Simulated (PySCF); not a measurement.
Identify the unknown among the candidates.

All candidates are C5H8N2.

* Dipole: 1.36 D [PBE0/def2-SVPD]
* 13C NMR: chemical shifts (computed TMS as zero) by class: 147.0 (1 C), 107.4 (1 C), 80.3 (1 C), 46.8 (1 C), 36.1 (1 C) ppm [GIAO PBE0/pcSseg-1]
* UV, strongest line: among the 6 lowest singlet transitions: S3 at 5.28 eV (235 nm, f = 0.216) [TDDFT PBE0/def2-SVPD]
* UV, first state: lowest singlet excitation: 4.35 eV (285 nm, f = 0.003) [TDDFT PBE0/def2-SVPD]
* NMR, other nuclei: isotropic shieldings of nuclei other than C and H, by class: -148 (1 N), 223 (1 N) ppm [GIAO PBE0/pcSseg-1]
* Polarisability: 81.3 au [PBE0/def2-SVPD]
* Rotational structure: rotational constants A, B, C: 7.599, 1.053, 0.994 GHz [GFN2-xTB]

The electronic properties come from PySCF, for the isolated species, density fitting. Levels stand in brackets. Isolated species at its GFN2-xTB geometry (one conformer only). Each NMR value is the plain mean over a class of atoms that symmetry, rotation or inversion makes alike.

Question: Which candidate is it?
A. `CCn1cccn1`
B. `C=C[C@@H]1C=NNC1`
C. `C/N=C\C#CCN`

Answer: C. It is `C/N=C\C#CCN`. Numbering: `[CH3:1]/[N:2]=[CH:3]\[C:4]#[C:5][CH2:6][NH2:7]`. Its formula, C5H8N2, gives 3 degrees of unsaturation: 0 rings and 3 π bonds in the structure found. 5 carbons fall into 5 classes; from least to most shielded: imine carbon [C3] (147.0 ppm), alkyne carbon [C5] (107.4 ppm), alkyne carbon [C4] (80.3 ppm), N-methyl carbon [C1] (46.8 ppm), sp3 carbon bound to nitrogen [C6] (36.1 ppm). The other shieldings belong to: -148 ppm, imine nitrogen [N2]; 223 ppm, primary amine nitrogen [N7]. S1 is mainly HOMO−1→LUMO (weight 0.89); the largest Löwdin shares of the orbital it empties are 0.58 on the imine nitrogen, 0.12 on the N-methyl carbon, 0.10 on the imine carbon and 0.05 on an alkyne carbon, of the orbital it fills 0.28 on the imine nitrogen, 0.22 on the imine carbon, 0.17 on an alkyne carbon and 0.14 on an alkyne carbon. The optimised geometry has point group C1 and is an asymmetric top.

The others, at the same levels:
- `C=C[C@@H]1C=NNC1` fails: its computed 13C shifts are 147.8 (1 C), 139.0 (1 C), 121.7 (1 C), 56.3 (1 C), 54.5 (1 C) ppm, rotational constant A is 7.059 GHz (against 7.599 GHz) and smallest rotational constant is 1.583 GHz (against 0.994 GHz).
- `CCn1cccn1` fails: its computed 13C shifts are 142.4 (1 C), 130.8 (1 C), 111.8 (1 C), 49.9 (1 C), 20.8 (1 C) ppm, rotational constant A is 6.830 GHz (against 7.599 GHz) and smallest rotational constant is 1.785 GHz (against 0.994 GHz).

Each candidate is one conformer, not necessarily the lowest. Dipoles, sizes and rotational constants follow the conformer. The torsions of the flexible species, by atom-mapped SMILES:
- `[CH3:1]/[N:2]=[CH:3]\[C:4]#[C:5][CH2:6][NH2:7]`: H–N7–C6–C5 60°, H–N7–C6–C5 -59°
- `[CH3:1][CH2:2][n:3]1[cH:4][cH:5][cH:6][n:7]1`: C1–C2–N3–C4 85°

The conformers of `C=C[C@@H]1C=NNC1` aren't listed.

Run times: 6 timed runs behind this (inputs of 15 atoms) needed 16 s to 2.4 min of wall time each (median 22 s), on one thread of Arm Neoverse V1 or Intel Xeon at 2.5 GHz (where recorded). Of these: PBE0/pcSseg-1 NMR shielding (3 runs), 16 to 18 s each; TDDFT PBE0/def2-SVPD, 26 s. The times give a sense of scale, and aren't a controlled comparison. Some hosts were shared with other jobs.
